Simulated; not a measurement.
Input:
A basis named .json is the Basis Set Exchange file of that set.

Input:
```yaml
crystal:
  periodic: [false, false, false]
  atoms:
    - {symbol: Zr, position_ang: [-0.00000000, -0.00000000, -0.29471518]}
    - {symbol: O, position_ang: [0.00000000, 0.00000000, 1.47357589]}
basis:
  gaussian:
    orbitals: def2-TZVPPD.json
    fitting: {mean_field: def2-universal-jkfit, correlation: def2-TZVPPD-RIFIT.json}
magnetization: {spin_polarized: true, initial_magnetization: 2}
correlation: {method: mp2, electrons: outside_noble_gas}
```

What final total energy does it print?

-121.75136 Eh (RI-MP2/def2-TZVPPD). The basis has 96 functions.

This state (charge 0, triplet) is run at the relaxed geometry of the species with charge -1 and multiplicity 2.
